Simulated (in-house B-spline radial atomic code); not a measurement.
Radial electron density of Mt, [Rn] 5f14 6d7 7s2. Method: Dirac-Kohn-Sham PBE0, spherical fractional occupations, Fermi nucleus of rms radius 6.01962 fm. Calculated with an all-electron radial atomic-structure program (B-spline basis).

Caution: exact exchange at fractional occupations of open shells leaves self-interaction of up to several eV.

Columns: r (bohr), 4πr²n(r) (electrons per bohr), bar.

```
0.000183    7.627 ##
0.000231    10.62 ##
0.000291    14.51 ###
0.000367    19.56 ####
0.000462    25.99 #####
0.000582    34.17 #######
0.000733    44.41 #########
0.000923       57 ###########
 0.00116    72.05 ##############
 0.00146    89.79 ##################
 0.00184      110 ######################
 0.00232    131.7 ##########################
 0.00293    153.6 ##############################
 0.00369    172.7 ##################################
 0.00464    186.6 #####################################
 0.00585    192.6 ######################################
 0.00737    189.1 #####################################
 0.00928    178.3 ###################################
  0.0117    166.2 #################################
  0.0147    162.4 ################################
  0.0185    173.8 ##################################
  0.0234    198.1 #######################################
  0.0294    217.5 ###########################################
  0.0371    214.6 ##########################################
  0.0467    192.3 ######################################
  0.0588    181.6 ####################################
  0.0741      203 ########################################
  0.0933    222.2 ############################################
   0.118    194.2 ######################################
   0.148    155.1 ###############################
   0.186    160.6 ################################
   0.235    169.8 ##################################
   0.296    124.1 #########################
   0.373    75.44 ###############
   0.469    68.37 ##############
   0.591    65.16 #############
   0.745    46.89 #########
   0.938    29.62 ######
    1.18    18.57 ####
    1.49    11.14 ##
    1.87    6.611 #
    2.36    3.765 #
    2.97    1.898 
    3.75   0.7354 
    4.72   0.2072 
    5.94  0.03934 
    7.49 0.004464 
    9.43 0.0002872
```

On this grid the curve has 4 maxima, near 0.00585, 0.0294, 0.0933, 0.235 bohr.

The 6d3/2 radial function P(r) = rR(r), positive near the nucleus, with its small component Q(r) (sign convention: Q ≈ (P' + κP/r)/2c):

| r (bohr) | P | Q |
| --- | --- | --- |
| 0.00369 | 0.001109 | 0.002613 |
| 0.00585 | 0.003086 | 0.005535 |
| 0.00928 | 0.00864 | 0.0111 |
| 0.0147 | 0.02343 | 0.02027 |
| 0.0234 | 0.05907 | 0.03205 |
| 0.0371 | 0.125 | 0.03883 |
| 0.0588 | 0.1911 | 0.02711 |
| 0.0933 | 0.1304 | -0.004816 |
| 0.148 | -0.141 | -0.02251 |
| 0.235 | -0.232 | -1.755e-05 |
| 0.373 | 0.2228 | 0.01492 |
| 0.591 | 0.3038 | -0.002198 |
| 0.938 | -0.4239 | -0.009605 |
| 1.49 | -0.8169 | -0.003965 |
| 2.36 | -0.5609 | -0.0004239 |
| 3.75 | -0.2066 | 0.0001671 |
| 5.94 | -0.03911 | 6.065e-05 |
| 9.43 | -0.002699 | 5.468e-06 |

The run behind this needed 4.2 s of wall time on one thread (processor not recorded).
